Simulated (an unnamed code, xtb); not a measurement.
One start, two levels: Al2Cl4, start arrangement: two intended bridges, folded.

```xyz
6

Al    -0.0931    -1.1139    -0.8405
Al     0.7339     0.6390     1.0046
Cl    -0.7822    -2.5747    -2.3781
Cl     1.4230     2.0998     2.5421
Cl     0.2147     1.2358    -1.2703
Cl    -1.4966    -0.2858     0.9423
```
Charge 0, spin multiplicity 1.

With GFN2-xTB as run in xtb 6.7.1 the first stationary point (saddle of order 2, 124i, 103i cm⁻¹; C2v, probably held by the symmetry of the start) lies 0.84 eV below the start; after following the imaginary mode down by a further 0.50 eV, the atoms rearrange to a network that is three-dimensional, 6 bonds (1 Al with 3 neighbours, 1 Al with 4 neighbours, 3 Cl with 1 neighbour, 1 Cl with 2 neighbours); point group Cs.

Task: What does PBE0-D3(BJ)/def2-TZVP, restricted as run in the unnamed code give from the same start?

Result: A different structure: the first stationary point (saddle of order 2, 108i, 50i cm⁻¹; C2v, probably held by the symmetry of the start) lies 0.85 eV below the start; after following the imaginary mode down by a further 0.46 eV, the atoms rearrange to a network that is three-dimensional, 5 bonds (1 Al with 2 neighbours, 1 Al with 4 neighbours, 4 Cl with 1 neighbour); point group C3v.
Bonds (Å): Al1–Al2 2.710, Al1–Cl3 2.103, Al1–Cl5 2.103, Al1–Cl6 2.103, Al2–Cl4 2.088; angles (°): Al2–Al1–Cl3 99.3, Al2–Al1–Cl5 99.1, Al2–Al1–Cl6 99.1, Cl3–Al1–Cl5 117.5, Cl3–Al1–Cl6 117.5, Cl5–Al1–Cl6 117.5, Al1–Al2–Cl4 179.8. PBE0-D3(BJ): Another start of this set ends 0.412 eV lower at this level ([Cl][Al]([Cl])[Al]([Cl])[Cl]; D2d). Bonds are judged by distance (1.2 times the sum of covalent radii, 1.32 for bridging hydrogen, 1.5 where pieces are held stiffly; atoms across a flat four-ring of two O, N, S or halogen bridges, and doubly bridged s-block atoms, are not joined).
